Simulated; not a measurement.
Computed with an electronic-structure code on PBE0-D4/def2-TZVP structures; ΔE is electronic, products minus reactants. CBS: MP2 limit from def2 TZ/QZ plus the TZ coupled-cluster correction, frozen cores. One conformer a species, not always the lowest.

Reaction (redistribution): `BC(F)BC` + `N[Si]1(F)C=N1` → `CB[Si]1(N)C=N1` + `BC(F)F`

| species | MP2/CBS(def2) energy (Eh) |
| --- | --- |
| `BC(F)BC` | -229.58610 |
| `N[Si]1(F)C=N1` | -538.12133 |
| `CB[Si]1(N)C=N1` | -503.47024 |
| `BC(F)F` | -264.14063 |

Work out ΔE.

ΔE = (-503.47024) + (-264.14063) − (-229.58610) − (-538.12133) = 0.09656 Eh = +253.5 kJ/mol. CCSD(T)/CBS gives +240.2 kJ/mol.

Largest T1 diagnostic among the species: 0.018.

From PBE to PBE0 (25 % exact exchange), in def2-TZVPP and without D4, ΔE moves by +16.5 kJ/mol.

Wall-clock times of runs on species here: CCSD(T)/def2-TZVPP single point (4 runs), 42 s to 14 min each. They ran on 2 to 4 threads of Arm Neoverse V1 or Arm Neoverse V2. Shared hosts; development build.
